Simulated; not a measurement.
Species: Li+. Configuration: 1s1.75 2p0.25 (fractional occupations, a model configuration).

Method: non-relativistic Kohn-Sham, TASK exchange with Perdew-Wang LDA correlation, spin-polarised, spherical densities, point nucleus; open shells are filled with parallel spins first; meta-GGA in the generalised Kohn-Sham scheme; computed with a radial shooting solver on a logarithmic mesh with Libxc functionals.

Energy parts (Ry):
| part | energy |
|---|---|
| total | -13.62099 |
| kinetic | 13.46858 |
| electron-nucleus | -29.46600 |
| Hartree | 5.49371 |
| exchange-correlation | -3.11727 |

Orbitals (lengths in bohr, moments of r in powers of bohr):
orbital  occ.  eigenvalue (Ry)   <1/r>
1s up       1         -5.24626   2.778
1s down  0.75         -5.05554   2.740
2p up    0.25         -0.40367  0.3105

The highest occupied level is 2p up at -5.492 eV. Spin moment in Bohr magnetons: 0.5. Virial ratio -V/T = 2.01132. Summed over all electrons, <r^2> = 5.314 bohr^2, which gives a Langevin (diamagnetic) susceptibility term of -4.21 x 10^-6 cm^3/mol.

Cost: the run behind this took 0.1 s of wall time on one thread (processor not recorded).
